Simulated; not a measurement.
A geometry relaxed with PBE0-D3(BJ)/def2-TZVPD, charge -1, multiplicity 3:

```xyz
5

N     -0.6949     0.1902     0.1036
Al     0.9577    -0.5137    -0.4042
H     -1.1998     0.7253    -0.5901
H     -1.3522    -0.4450     0.5360
H      2.2892     0.0432     0.3547
```

Problem. Write the SMILES and the bond lengths and angles.

Solution. `[NH2][AlH-]`
Bonded distances (Å): N1–Al2 1.867, N1–H3 1.011, N1–H4 1.011, Al2–H5 1.631. Angles (°): Al2–N1–H3 117.1, Al2–N1–H4 117.1, H3–N1–H4 107.5, N1–Al2–H5 117.9.
